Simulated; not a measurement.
Values are calculated unless marked as measured or tabulated.
Ionisation ladder of iridium, from Ir I to Ir XXII. Each ion is in the ground configuration listed by NIST, and IE = E(next ion) - E(this ion). Code: a radial shooting solver on a logarithmic mesh with Libxc functionals. Model: scalar-relativistic Kohn-Sham, BLYP, spin-polarised, spherical densities, finite nucleus; open shells are filled with parallel spins first (spin-orbit coupling, left out, can overturn this in heavy ions); Fermi nuclear charge, rms radius 5.4032 fm.

species            configuration  E (hartree)  IE, Delta-SCF (eV)  <r> HOMO (bohr)  IE, NIST (eV)       kind  error (eV)
Ir I           [Xe] 4f14 5d7 6s2  -17825.1381               9.186             2.98          8.967       exp.      +0.219
Ir II          [Xe] 4f14 5d7 6s1  -17824.8005              18.044             1.69           17.0  semi-emp.      +1.044
Ir III             [Xe] 4f14 5d7  -17824.1375              29.110             1.64             28     theory      +1.110
Ir IV              [Xe] 4f14 5d6  -17823.0677              41.582             1.56             40     theory      +1.582
Ir V               [Xe] 4f14 5d5  -17821.5396              58.849             1.48             57     theory      +1.849
Ir VI              [Xe] 4f14 5d4  -17819.3769              73.638             1.43             72     theory      +1.638
Ir VII             [Xe] 4f14 5d3  -17816.6708              89.114             1.38             89     theory      +0.114
Ir VIII            [Xe] 4f14 5d2  -17813.3959              105.18             1.34            105     theory        +0.2
Ir IX              [Xe] 4f14 5d1  -17809.5305              121.75             1.31            123  semi-emp.        -0.9
Ir X                   [Xe] 4f14  -17805.0561              197.30             1.06            195  semi-emp.        +2.5
Ir XI     [Kr] 4d10 4f14 5s2 5p5  -17797.8056              217.71             1.04            217     theory        +0.7
Ir XII    [Kr] 4d10 4f14 5s2 5p4  -17789.8048              238.39             1.03            240     theory        -1.6
Ir XIII   [Kr] 4d10 4f14 5s2 5p3  -17781.0440              264.13             1.01            264     theory        +0.1
Ir XIV    [Kr] 4d10 4f14 5s2 5p2  -17771.3375              285.94             1.00            303     theory       -17.1
Ir XV     [Kr] 4d10 4f14 5s2 5p1  -17760.8292              307.87            0.989            329     theory       -21.1
Ir XVI        [Kr] 4d10 4f14 5s2  -17749.5153              374.74            0.508            356     theory       +18.7
Ir XVII       [Kr] 4d10 4f13 5s2  -17735.7438              413.62            0.498            407     theory        +6.6
Ir XVIII      [Kr] 4d10 4f12 5s2  -17720.5436              441.77            0.866            445     theory        -3.2
Ir XIX        [Kr] 4d10 4f12 5s1  -17704.3088              470.50            0.857            472     theory        -1.5
Ir XX             [Kr] 4d10 4f12  -17687.0181              515.74            0.482            510     theory        +5.7
Ir XXI            [Kr] 4d10 4f11  -17668.0650              558.46            0.474            560     theory        -1.5
Ir XXII           [Kr] 4d10 4f10  -17647.5418              602.35            0.465            610     theory        -7.6

Reference values: NIST Atomic Spectra Database (exp. = measured, semi-emp. = semi-empirical, theory = theoretical value adopted there). Errors are taken from the NIST values before rounding. The ionisation energy per charge of the ion left behind rises most, in proportion, at Ir X ([Xe] 4f14), from 13.528 to 19.730 eV. Against the entries that are not theoretical the mean signed error is +2.3 % and the largest +6.1 %. Open shells are spherical and high-spin; term and fine-structure splittings are not resolved. Spin-orbit splitting is averaged out at the scalar-relativistic level.

Time and hardware: 23 timed runs behind this took 0.2 to 3 s of wall time each (median 0.24 s), on one thread (processor not recorded).
